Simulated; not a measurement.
A geometry optimisation was started from the structure below. Al(Me)(OSiH3)2, start shape: trigonal planar.

```xyz
15

Al    -0.2257    -0.3929     0.0254
C     -1.2178    -2.1111     0.0254
H     -0.8301    -2.8002    -0.7249
H     -2.2777    -1.9480    -0.1735
H     -1.1534    -2.6014     0.9973
O     -1.0661     1.0627     0.0254
Si    -1.9112     2.4500    -0.0270
H     -3.0515     2.2908     0.8783
H     -2.3449     2.6830    -1.4048
H     -0.9954     3.4993     0.4297
O      1.4553    -0.3929     0.0254
Si     3.0810    -0.4313    -0.0147
H      3.4953    -1.7805     0.3779
H      3.5491     0.5761     0.9429
H      3.4930    -0.1037    -1.3826
```
Charge 0, spin multiplicity 1.

Level of theory: PBE0/def2-TZVP, restricted.

After 71 energy evaluations the energy has fallen by 2.87 kcal/mol and the intended bonds are there, in a shape that is trigonal planar. The end point (C1): very flat minimum (lowest mode 13 cm⁻¹; its symmetry is not resolved).

Final distances Al1–C2 1.933 Å, Al1–O6 1.683 Å, Al1–O11 1.683 Å; angles at Al1 118, 120, 121°.

Bonds are judged by distance (1.2 times the sum of covalent radii, 1.32 for bridging hydrogen, 1.5 where pieces are held stiffly; atoms across a flat four-ring of two O, N, S or halogen bridges, and doubly bridged s-block atoms, are not joined).
